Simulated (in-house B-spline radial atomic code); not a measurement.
Atomic self-consistent-field run: Sg III (Sg2+). Method: scalar-relativistic (X2C) M06-L, spin-polarised, spherical fractional occupations, Fermi nucleus of rms radius 5.96664 fm. Calculated with a B-spline radial code for spherical atoms.

Command:
```bash
python run_scf.py task.json out
```
Settings (nuclear radius in fm, mass in u):
```
Z                106
configuration    [Rn] 5f14 6d3 7s1
hamiltonian      x2c
method           m06l
spin_polarised   True
nucleus          fermi
rms_radius       5.96664
atomic_mass      269.12849
speed_of_light   137.035999084
```

Output (hartree, bohr):
```
 radial grid: 80 intervals, B-splines of order 8, outer radius 60 bohr

 iter        energy (Eh)    residual
    1      -40528.177153    4.44e-01
    2      -40528.232684    1.32e-02
    3      -40528.234509    1.23e-02
    4      -40528.235615    1.33e-02
    5      -40528.235886    2.45e-03
    6      -40528.235878    7.76e-04
    7      -40528.235894    3.14e-04
    8      -40528.235896    2.52e-04
    9      -40528.235896    5.07e-05
   10      -40528.235896    6.96e-06
   11      -40528.235896    9.25e-07

 total energy                    -40528.23590
 kinetic                           54719.1440
 electron-nucleus                -109352.0814
 Hartree                           14742.2164
 exchange-correlation               -637.5150

 orbital      occ     eigenvalue          <r>       <r^2>       <1/r>       r_max
 1s up      1.000     -6059.1207   0.00984376 0.000145124     198.762    0.004934
 1s down    1.000     -6059.1194   0.00984376 0.000145124     198.762    0.004934
 2s up      1.000     -1202.5032    0.0443698  0.00241402     49.0157     0.03786
 2s down    1.000     -1202.4991    0.0443698  0.00241401     49.0158     0.03786
 2p up      3.000      -950.5147    0.0435422  0.00235148     30.2636     0.03319
 2p down    3.000      -950.5112    0.0435422  0.00235147     30.2637     0.03319
 3s up      1.000      -318.3904     0.117411   0.0159671     16.7016      0.1095
 3s down    1.000      -318.3895     0.117411   0.0159671     16.7015      0.1095
 3p up      3.000      -250.0512     0.124501   0.0181358     11.8421      0.1151
 3p down    3.000      -250.0502     0.124501   0.0181357     11.8421      0.1151
 3d up      5.000      -198.0989     0.115847    0.015686     10.3391     0.09569
 3d down    5.000      -198.0963     0.115847    0.015686     10.3391     0.09569
 4s up      1.000       -88.7297     0.252605   0.0722347     6.91617      0.2431
 4s down    1.000       -88.7270     0.252609   0.0722362     6.91587      0.2431
 4p up      3.000       -66.3482      0.27686   0.0872499     5.29488      0.2651
 4p down    3.000       -66.3461     0.276859   0.0872478     5.29477      0.2651
 4d up      5.000       -46.7202     0.288325   0.0956429     4.62537      0.2696
 4d down    5.000       -46.7172     0.288319   0.0956374     4.62539      0.2696
 5s up      1.000       -22.0260     0.509332    0.290065     3.06481      0.4906
 5s down    1.000       -22.0168     0.509426     0.29018     3.06425      0.4906
 5p up      3.000       -14.7550      0.57711     0.37365     2.42923      0.5504
 5p down    3.000       -14.7490     0.577266    0.373832     2.42826      0.5505
 4f up      7.000       -28.5522     0.276501   0.0884128     4.24621       0.229
 4f down    7.000       -28.5490     0.276491   0.0884048     4.24632       0.229
 5d up      5.000        -7.8844     0.662041    0.496966     2.02572      0.6121
 5d down    5.000        -7.8802     0.661905     0.49661     2.02553      0.6123
 6s up      1.000        -3.9699      1.09147     1.33107     1.28427       1.007
 6s down    1.000        -3.9379      1.08487     1.31411     1.29413       1.004
 6p up      3.000        -2.1905      1.36687     2.09925     0.95506       1.215
 6p down    3.000        -2.1261      1.35114     2.04713    0.967531       1.207
 5f up      7.000        -1.7745     0.861159    0.880091     1.52365      0.7032
 5f down    7.000        -1.7592     0.854977    0.864921     1.53159      0.7028
 6d up      3.000        -0.7582      2.06341     4.87704    0.612476       1.691
 7s up      1.000        -0.8196      2.62773     7.66421    0.488406       2.392
```

Cost of the run: 0.69 s on 1 thread of Arm Neoverse V2, on a shared host.

One-electron X2C: radii and densities carry no picture-change correction, so inner-shell <1/r> comes out high (for 1s by about 2 % at Z = 33, 5 % at 54, 10 % at 75, 30 % at 118) and <r> low.
